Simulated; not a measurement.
At+, configuration [Hg] 6p4.

All-electron calculation, Dirac Kohn-Sham, PBEsol, spin-unpolarised, spherical densities, finite nucleus; open shells fill j = l - 1/2 first; Fermi nuclear charge, rms radius 5.5391 fm. Program: a radial shooting solver on a logarithmic mesh with Libxc functionals.

Energy parts (hartree):
part                       energy
total                 -22913.2539
kinetic                27010.6420
electron-nucleus      -58246.5808
Hartree                 8731.9929
exchange-correlation    -409.3081

Orbitals (lengths in bohr, moments of r in powers of bohr):
orbital,occ.,eigenvalue (hartree),<r^2>,<r>,small-component weight
1s1/2,2,-3514.987,0.0003256,0.01530,1.06e-01
2s1/2,2,-636.9493,0.004858,0.06361,2.46e-02
2p1/2,2,-612.9346,0.003396,0.05197,2.47e-02
2p3/2,4,-517.4483,0.004572,0.06126,2.15e-02
3s1/2,2,-155.6107,0.03144,0.1654,8.34e-03
3p1/2,2,-144.6475,0.02845,0.1560,8.29e-03
3p3/2,4,-123.1248,0.03471,0.1729,7.35e-03
3d3/2,4,-105.1322,0.02633,0.1498,7.24e-03
3d5/2,6,-100.6041,0.02802,0.1549,7.00e-03
4s1/2,2,-36.86289,0.1491,0.3633,2.92e-03
4p1/2,2,-32.03892,0.1504,0.3633,2.83e-03
4p3/2,4,-26.66047,0.1804,0.3984,2.46e-03
4d3/2,4,-18.80542,0.1848,0.4001,2.26e-03
4d5/2,6,-17.80220,0.1949,0.4111,2.17e-03
4f5/2,6,-7.56249,0.2045,0.4149,1.81e-03
4f7/2,8,-7.32379,0.2102,0.4208,1.78e-03
5s1/2,2,-7.12999,0.6977,0.7894,8.37e-04
5p1/2,2,-5.40245,0.7840,0.8346,7.48e-04
5p3/2,4,-4.30368,0.9540,0.9206,6.31e-04
5d3/2,4,-1.84321,1.394,1.102,4.42e-04
5d5/2,6,-1.69895,1.491,1.139,4.16e-04
6s1/2,2,-1.00740,4.180,1.929,1.55e-04
6p1/2,2,-0.61296,5.869,2.275,1.09e-04
6p3/2,2,-0.49015,7.501,2.572,8.42e-05

The highest occupied level is 6p3/2 at -13.338 eV. The density falls to 0.001 e/bohr^3 at r = 4.28 bohr. The electron density at the nucleus is 3.499e+06 e/bohr^3.

Run time: the run behind this took 0.18 s on one thread (processor not recorded).
